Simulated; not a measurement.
All-electron atom: the neptunium ion Np3+ in [Hg] 5f4 6p4 6d2 (not the ground configuration). All-electron calculation, Dirac Kohn-Sham, RPBE, spin-unpolarised, spherical densities, point nucleus; open shells fill j = l - 1/2 first. Program: a radial shooting solver on a logarithmic mesh with Libxc functionals.

Spin-orbit splittings of the eigenvalues, e(l+1/2) - e(l-1/2), with zeta = 2 splitting/(2l+1) and mean radii in bohr:

| shell | occ. | splitting (eV) | zeta (eV) | <r> j=l-1/2 | <r> j=l+1/2 |
|---|---|---|---|---|---|
| 2p | 6 | 4042 | 2695 | 0.04493 | 0.05531 |
| 3p | 6 | 934.1 | 622.7 | 0.1359 | 0.1546 |
| 3d | 10 | 188.2 | 75.29 | 0.1332 | 0.1387 |
| 4p | 6 | 244.8 | 163.2 | 0.3125 | 0.3493 |
| 4d | 10 | 44.85 | 17.94 | 0.3456 | 0.3566 |
| 4f | 14 | 11.80 | 3.371 | 0.3448 | 0.3502 |
| 5p | 6 | 58.61 | 39.08 | 0.6792 | 0.7582 |
| 5d | 10 | 8.725 | 3.490 | 0.8462 | 0.8739 |
| 5f | 4 | 1.043 | 0.2980 | 1.302 | 1.331 |
| 6p | 4 | 10.23 | 6.821 | 1.575 | 1.782 |
| 6d | 2 | 0.9572 | 0.3829 | 2.387 | 2.470 |
| 7p | 0 | 1.896 | 1.264 | 3.654 | 4.015 |

Run time: the run behind this took 0.25 s (wall time) on one thread (processor not recorded).
